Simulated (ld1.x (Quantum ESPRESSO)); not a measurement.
## PBE RRKJ dataset for osmium, scalar-relativistic all-electron reference.

```
Element                 : Os
Generator               : ld1.x (Quantum ESPRESSO) 7.5
Type                    : norm-conserving RRKJ (Kleinman–Bylander form)
Functional              : PBE
Relativity              : scalar-relativistic
Frozen core             : [Xe] 4f14
Valence charge          : 8
Reference configuration : 5d6 6s1 6p0 (charge +1)
Partial waves           : 6s (bound): rc 2.10 bohr; 6p (bound, empty): rc 3.20 bohr; 5d (bound): rc 1.75 bohr
Local potential         : all-electron potential smoothed inside 1.85 bohr (lloc = -1)
Core correction         : Bessel-smoothed model core inside 1.10 bohr
rho0                    : 0.005
```

All-electron outer shells of the reference configuration (PBE, scalar-relativistic, ld1.x):

```
shell  level (eV)  outermost node (bohr)  outermost maximum (bohr)
   5p      -58.92                   0.55                      1.03
   5d      -14.14                   0.60                      1.36
   6s      -13.14                   1.20                      2.39
   6p       -7.10                   1.42                      3.14
```

Task: Does this generation succeed?

Result: No. ld1.x (Quantum ESPRESSO) 7.5 stopped with "compute_chi: n is too large": the Bessel-function wave could not be built (negative determinant in compute_phi), and the routine for χ then failed on it.

Timing: the run behind this lasted 0.63 s of wall time on one thread (processor not recorded).
